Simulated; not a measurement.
Reaction (redistribution): `COB(N)O` + `O[Si](O)(O)[TeH]` → `NB(O)[TeH]` + `CO[Si](O)(O)O`

Program: an electronic-structure code. Geometries: PBE0-D4/def2-TZVP. ΔE: electronic, gas phase. CCSD(T)/CBS is the MP2 limit (def2-TZVPP, def2-QZVPP) plus CCSD(T) − MP2 in def2-TZVPP, frozen cores. Functionals use def2-TZVPP. B3LYP here is the variant with VWN-RPA as its local correlation; programs differ in this. def2 core potentials past Kr. For Te outer-core shells are correlated without core-valence functions, which leaves a few kJ/mol of doubt a bond. One conformer a species, not always the lowest.

`COB(N)O`:

Z-matrix (Å, degrees):
```
C
O 1 1.404
H 1 1.096 2 111.6
H 1 1.096 2 111.6 3 122.0
H 1 1.091 2 108.2 3 -119.0
B 2 1.375 1 120.9 3 -61.1
O 6 1.372 2 117.8 1 -180.0
N 6 1.409 2 123.5 1 0.0
H 7 0.959 6 111.1 2 0.0
H 8 1.003 6 121.1 2 -180.0
H 8 1.002 6 124.4 2 0.0
```

`O[Si](O)(O)[TeH]`:

```xyz
9

O    -0.777    1.458   -0.236
Si   -0.159   -0.009    0.117
O    -0.688   -0.402    1.615
O    -0.660   -1.010   -1.066
Te    2.325   -0.118    0.220
H    -0.588    2.179    0.366
H    -0.442   -1.265    1.954
H    -1.452   -0.742   -1.539
H     2.439   -0.093   -1.432
```

`NB(O)[TeH]`:

```xyz
8

N     0.295    0.936   -0.243
B     0.146   -0.387    0.195
O     1.125   -1.112    0.811
Te   -1.730   -1.486   -0.060
H     1.146    1.463   -0.138
H    -0.443    1.445   -0.694
H     1.955   -0.644    0.930
H    -2.494   -0.215   -0.802
```

`CO[Si](O)(O)O`:

Z-matrix (Å, degrees):
```
C
O 1 1.410
H 1 1.095 2 111.5
H 1 1.095 2 111.5 3 -121.2
H 1 1.091 2 108.1 3 119.4
Si 2 1.626 1 123.6 3 60.3
O 6 1.632 2 113.0 1 -57.9
O 6 1.632 2 102.4 1 179.8
O 6 1.632 2 113.1 1 57.5
H 7 0.958 6 116.3 2 -59.2
H 8 0.958 6 116.2 2 179.7
H 9 0.958 6 116.3 2 60.0
```

| level | ΔE (kJ/mol) | difference from CCSD(T)/CBS |
| --- | --- | --- |
| PBE-D4 | 34.3 | 10.4 |
| r2SCAN-D4 | 29.1 | 5.2 |
| PBE0-D4 | 32.5 | 8.6 |
| B3LYP-D4 | 28.5 | 4.6 |
| ωB97X-V | 27.5 | 3.6 |
| ωB97M-V | 28.0 | 4.1 |
| B2PLYP | 25.5 | 1.6 |
| PBE | 34.1 | 10.2 |
| r2SCAN | 29.2 | 5.3 |
| PBE0 | 32.3 | 8.4 |
| B3LYP | 28.2 | 4.3 |
| HF/def2-TZVPP | 23.3 | -0.6 |
| MP2/def2-TZVPP | 22.0 | -1.9 |
| SCS-MP2/def2-TZVPP | 20.3 | -3.6 |
| CCSD/def2-TZVPP | 21.7 | -2.2 |
| CCSD(T)/def2-TZVPP | 22.0 | -1.9 |
| HF/def2-QZVPP | 22.5 | -1.4 |
| MP2/def2-QZVPP | 22.8 | -1.1 |
| SCS-MP2/def2-QZVPP | 21.3 | -2.6 |
| HF/CBS(def2) | 22.3 | -1.6 |
| MP2/CBS(def2) | 23.9 | 0.0 |
| CCSD/CBS(def2) | 23.7 | -0.2 |
| CCSD(T)/CBS | 23.9 | 0 |

Largest T1 diagnostic among the species: 0.012.

CCSD(T)/CBS has its own doubt, a few kJ/mol and more with outer-core shells, so smaller differences from it don't rank the levels.

Wall-clock times of runs on species here (8 to 12 atoms): PBE-D4/def2-TZVPP single point (4 runs), 1.9 to 3.4 s each on 2 to 4 threads; B3LYP-D4/def2-TZVPP single point (4 runs), 3 to 6.5 s each on 2 to 4 threads; B97M-V/def2-TZVPP single point (3 runs), 7.5 to 11 s each on 2 to 4 threads; wB97M-V/def2-TZVPP single point (4 runs), 8.5 to 15 s each on 2 to 4 threads; PBE0-D4/def2-TZVP relaxation (4 runs), 19 to 28 s each on 2 to 4 threads, plus one NVIDIA H100 GPU for one of the runs; CCSD(T)/def2-TZVPP single point (4 runs), 9.5 s to 6 min each on 2 to 4 threads, plus one NVIDIA H100 GPU for one of the runs. They ran on various AMD EPYC and Arm Neoverse processors (where recorded). Some hosts and some GPUs were shared, and the program was a development build.
